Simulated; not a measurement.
Species: the thorium ion Th39+. Configuration: [Kr] 4d10 4f3 5p2 (not the ground configuration). All-electron calculation, Dirac Kohn-Sham, LDA (Slater exchange, VWN5 correlation), spin-unpolarised, spherical densities, finite nucleus; open shells fill j = l - 1/2 first; Fermi nuclear charge, rms radius 5.7848 fm. Program: a radial shooting solver on a logarithmic mesh with Libxc functionals.

Normalised radial functions P(r) = r R(r) (large component), r in bohr:

r            4d3/2
0.0006317   0.0001
0.000816    0.0001
0.001054    0.0002
0.001362    0.0003
0.001759    0.0005
0.002272    0.0009
0.002935    0.0017
0.003791    0.0030
0.004897    0.0056
0.006326    0.0102
0.008171    0.0187
0.01056     0.0343
0.01363     0.0624
0.01761     0.1115
0.02275     0.1944
0.02939     0.3267
0.03827     0.5286
0.04943     0.7842
0.06386     1.0536
0.08249     1.2256
0.1066      1.1265
0.1376      0.5979
0.1778     -0.3426
0.2297     -1.3660
0.2967     -1.9440
0.3832     -1.7687
0.495      -1.0798
0.6395     -0.4227
0.826      -0.0962
1.067      -0.0110
1.378      -0.0005
1.78       0.0000

4d3/2: eigenvalue -2097.9 eV, 1 radial node at r = 0.163 bohr, <r> = 0.333 bohr, 90 % of the charge inside 0.487 bohr.

Timing: the run behind this took 0.14 s on one thread (processor not recorded).
